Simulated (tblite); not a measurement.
C8H8F (doublet state).
SMILES with atom numbers: `[CH:1]#[C:2][C:3](=[CH2:4])[CH:5][C@H:6]([F:7])[CH:8]=[CH2:9]` (hydrogens: H10 on C1; H11, H12 on C4; H13 on C5; H14 on C6; H15 on C8; H16, H17 on C9)

Structure used (GFN2-xTB), in Å, numbered top down from 1:
```
atom  x, y, z in Å
C1    -2.4077    1.4257    0.5719
C2    -1.8741    0.4671    0.0873
C3    -1.2489   -0.6806   -0.4837
C4    -2.0061   -1.8162   -0.6591
C5     0.0909   -0.6013   -0.8409
C6     0.9329    0.6033   -0.6118
F7     2.0071    0.5949   -1.4786
C8     1.4062    0.5965    0.8231
C9     2.6478    0.3497    1.1921
H10   -2.8768    2.2646    0.9929
H11   -3.0438   -1.8404   -0.3827
H12   -1.5734   -2.7037   -1.0838
H13    0.5896   -1.4624   -1.2559
H14    0.3757    1.5314   -0.8123
H15    0.6122    0.7793    1.5327
H16    2.9371    0.3388    2.2287
H17    3.4244    0.1655    0.4691
```

Calculated harmonic vibrations of the isolated species, GFN2-xTB (tblite), most abundant isotopes, no scaling. Errors from tens to a few hundred cm⁻¹ against measured bands are possible. One conformer, not necessarily the lowest. Open shells enter through the occupations alone, without spin polarisation, and single modes of such species can be off by tens of per cent.

Harmonic wavenumbers (cm⁻¹): 41.0, 62.7, 102.5, 127.7, 212.4, 232.3, 256.5, 302.3, 368.1, 411.9, 516.7, 525.1, 544.2, 598.0, 625.6, 683.4, 685.9, 708.1, 760.0, 839.7, 893.1, 916.7, 965.9, 981.0, 1017.9, 1085.5, 1124.9, 1183.6, 1229.8, 1261.5, 1284.1, 1353.4, 1398.8, 1433.7, 1462.9, 1703.3, 2266.5, 2859.2, 3078.2, 3108.4, 3109.3, 3123.6, 3136.8, 3164.2, 3394.0.

A = 2513, B = 1031, C = 901.6 MHz; mass 123.061 u (most abundant isotopes); point group C1, symmetry number 1; spin multiplicity 2.

Problem. Zero-point energy?

Solution. ½Σν̃ = 27570 cm⁻¹ = 329.81 kJ/mol.

Problem. What is S at 298.15 K and 1 bar for an ideal gas of classical rigid rotors and harmonic oscillators?

Solution. Translation 168.88, rotation 122.64, vibration 124.92, spin (R ln 2) 5.76: S = 422.2 J/(mol K).

Problem. And Cp and H(298.15 K) − H(0)?

Solution. Cp = 163.56 J/(mol K), of which vibrations give 130.30 (their classical limit is 45 R = 374.2); H(298.15 K) − H(0) = 29.47 kJ/mol without the zero-point energy, 19.55 from vibrations.

Problem. Which modes carry the vibrational entropy at 298.15 K?

Solution. 41.0 cm⁻¹: 21.80; 62.7 cm⁻¹: 18.29; 102.5 cm⁻¹: 14.25; 127.7 cm⁻¹: 12.47; 212.4 cm⁻¹: 8.46; 232.3 cm⁻¹: 7.79 J/(mol K); the other 39 give 41.86 together.

Problem. Blend soft modes into free rotors: weight 1/[1 + (100 cm⁻¹/ν̃)⁴] for the oscillator and the rest for a rotor with moment μB/(μ + B), μ = h/(8π²ν), B = 10⁻⁴⁴ kg m². What vibrational entropy results?

Solution. 113.67 J/(mol K) in place of 124.92, which changes −T·S at 298.15 K by +3.35 kJ/mol.

Hindered rotation and anharmonicity are outside this model. Other conformers, if any are populated, would add a mixing term that is left out. The structure is chiral; the term R ln 2 for an equal mix with its mirror image is left out.

Timing: the GFN2-xTB harmonic vibrations run behind this (17 atoms in its input) took 0.59 s of wall time on one thread of Arm Neoverse V1, with a peak memory of 0.18 GiB. The host was shared with other jobs.
